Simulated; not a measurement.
Reaction (formal exchange of groups at a C–Ga bond): `F[CH2][GaH][F]` + `FC(F)C(F)(F)F` → `FCC(F)(F)C(F)(F)F` + `[F][GaH2]`

Computed with an electronic-structure code on PBE0-D4/def2-TZVP structures; ΔE is electronic, products minus reactants. CCSD(T)/CBS adds triple-zeta CCSD(T) − MP2 to the extrapolated MP2 energy (def2 sets, frozen cores). For Ga outer-core shells are correlated without core-valence functions, which leaves a few kJ/mol of doubt a bond. Scalar relativity is left out up to krypton. Each species was taken in one conformer, which may not be the lowest.

```tsv
species	CCSD(T)/CBS(def2) energy (Eh)
`F[CH2][GaH][F]`	-2163.39923
`FC(F)C(F)(F)F`	-575.65828
`FCC(F)(F)C(F)(F)F`	-714.09975
`[F][GaH2]`	-2024.95631
```

Problem. Work out ΔE.

Solution. ΔE = (-714.09975) + (-2024.95631) − (-2163.39923) − (-575.65828) = 0.00145 Eh = +0.04 eV.

Largest T1 diagnostic among the species: 0.014.

At CCSD(T), def2-SVP lies −0.19 eV from the extrapolated value and def2-TZVPP −0.04 eV. Leaving LDA and LC-ωPBE aside and taking each functional with its dispersion term where it has one, the values, not all of them listed here, spread over 0.22 eV, from B97M-V to BLYP-D4. LDA lies −0.17 eV from PBE without D4.

Wall times of runs on species here: PBE0-D4/def2-TZVP vibrational analysis (4 runs), 27 s to 2 min each. They ran on 2 to 4 threads of AMD EPYC 7R13 or Arm Neoverse V1 (where recorded), plus one NVIDIA H100 GPU for one of the runs. Some shared hosts and GPUs; development build.
